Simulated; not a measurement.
Someone proposes this structure and relaxes it. WO2(OH)2, start shape: trigonal monopyramidal.

```xyz
7

W     -0.3001     0.0000    -0.8517
O     -0.3001     0.0000     1.4847
H     -1.1792     0.0000     1.8946
O      2.0363     0.0000    -0.8517
H      2.4462     0.0000     0.0274
O     -1.3515     1.8210    -0.8517
O     -1.3515    -1.8210    -0.8517
```
Charge 0, spin multiplicity 1.

**Question.** What does the optimisation end at, by PBE0/def2-TZVP with def2 ECPs, restricted?

**Answer.** After 12 energy evaluations the energy has fallen by 228.0 kcal/mol and the intended bonds are there, in a shape that is tetrahedral. The end point (Cs): saddle of order 2, 390i, 221i cm⁻¹. The lowest imaginary mode moves mainly H5. The symmetry of the start probably held the run here.
Followed downhill from there, the structure relaxes by a further 4.79 kcal/mol and now the bonds are those of the previous point, in a shape that is tetrahedral (now against before: sorted bond angles differing by up to 9°; H–O–W–O torsions 10/110/129° against 0/58/122/180°). The end point (C2): minimum.

Final geometry:
```xyz
7

W     -0.2279     0.0404    -0.2693
O     -0.7035     0.2128     1.5432
H     -1.1982    -0.4382     2.0459
O      1.6278    -0.2138    -0.4506
H      2.2376     0.4301    -0.8176
O     -0.7037     1.4532    -1.0957
O     -1.0320    -1.2964    -0.9559
```

Spin–orbit coupling is left out, which matters for heavy atoms. Bonds are judged by distance (1.2 times the sum of covalent radii, 1.32 for bridging hydrogen, 1.5 where pieces are held stiffly; atoms across a flat four-ring of two O, N, S or halogen bridges, and doubly bridged s-block atoms, are not joined).
